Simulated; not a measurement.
Reactions of `C=CCCCCCCCC`.

Computed with an electronic-structure code on PBE0-D4/def2-TZVP structures; ΔE is electronic, products minus reactants. CCSD(T)/CBS is the MP2 limit (def2-TZVPP, def2-QZVPP) plus CCSD(T) − MP2 in def2-TZVPP, frozen cores. This one scheme is used for every species. Functionals use def2-TZVPP. def2 core potentials past Kr. For In outer-core shells are correlated without core-valence functions, which leaves a few kJ/mol of doubt a bond. One conformer a species, not always the lowest.

```json
{"reaction": "`C=CCCCCCCCC` + H₂S → `CCCCS` + `C=CCCCC`", "CCSD(T)/CBS(def2) (kJ/mol)": "-6"}
{"reaction": "`C=CCCCCCCCC` + `[OH][In]([F])[F]` → `CC[O][In]([F])[F]` + `C=CCCCCCC`", "CCSD(T)/CBS(def2) (kJ/mol)": "31"}
{"reaction": "`C=CCCCCCCCC` + `C=CCCC` → `C=CCCCCCC` + `C=CCCCCC`", "CCSD(T)/CBS(def2) (kJ/mol)": "?"}
{"reaction": "`C=CCCCCCCCC` + `CC` → `C=CCCCCC` + `CCCCC`", "CCSD(T)/CBS(def2) (kJ/mol)": "-12"}
{"reaction": "`C=CCCCCCCCC` + `BNCO` → `BNCOC=C` + `CCCCCCCC`", "CCSD(T)/CBS(def2) (kJ/mol)": "11"}
{"reaction": "`C=CCCCCCCCC` + `CBO` → `C=COBC` + `CCCCCCCC`", "CCSD(T)/CBS(def2) (kJ/mol)": "?"}
```

Task: Fill in the missing values. (Estimate.)

Result: The calculation gave: `C=CCCCCCCCC` + `C=CCCC` → `C=CCCCCCC` + `C=CCCCCC`: -10.5 kJ/mol; `C=CCCCCCCCC` + `CBO` → `C=COBC` + `CCCCCCCC`: +33.2 kJ/mol.

Largest T1 diagnostic: 0.018, for `[OH][In]([F])[F]`.

Wall-clock times of runs on species here (3 to 30 atoms): PBE0-D4/def2-TZVPP single point (16 runs), 0.25 to 15 s each on 2 to 6 threads, plus one NVIDIA H100 GPU for 6 of the runs; CCSD(T)/def2-QZVPP single point (2 runs), 8 s to 4.8 min each on 2 threads. They ran on various AMD EPYC, Arm Neoverse and Intel Xeon processors (where recorded). Some hosts and some GPUs were shared, so the times are rough. The program was a development build.
